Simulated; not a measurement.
The numbers below are computed, except where a source is named.
All-electron atom: the nobelium ion No95+ in [He] 2s2 2p3. Level of theory: Dirac Kohn-Sham, BLYP, spin-unpolarised, spherical densities, finite nucleus; open shells fill j = l - 1/2 first; Fermi nuclear charge, rms radius 5.9 fm (estimated from 0.836 A^(1/3) + 0.57 fm) (a radial shooting solver on a logarithmic mesh with Libxc functionals).

Unscreened Slater integrals over Kohn-Sham orbitals (eV). Large and small components are both included.

\begin{tabular}{lr}
integral & value \\ \hline
F0(2p3/2,2p3/2) & 514.97 \\
F2(2p3/2,2p3/2) & 244.62 \\
F0(2p3/2,2p1/2) & 576.46 \\
G2(2p3/2,2p1/2) & 224.63 \\
F0(2p3/2,2s1/2) & 517.68 \\
G1(2p3/2,2s1/2) & 292.76 \\
F0(2p3/2,1s1/2) & 703.89 \\
G1(2p3/2,1s1/2) & 107.28 \\
F0(2p1/2,2p1/2) & 678.13 \\
F0(2p1/2,2s1/2) & 585.27 \\
G1(2p1/2,2s1/2) & 274.31 \\
F0(2p1/2,1s1/2) & 965.17 \\
G1(2p1/2,1s1/2) & 142.05 \\
F0(2s1/2,2s1/2) & 531.75 \\
F0(2s1/2,1s1/2) & 795.13 \\
G0(2s1/2,1s1/2) & 116.25 \\
F0(1s1/2,1s1/2) & 2274.3 \\
\end{tabular}

Cost: the run behind this took 0.03 s of wall time on one thread (processor not recorded).
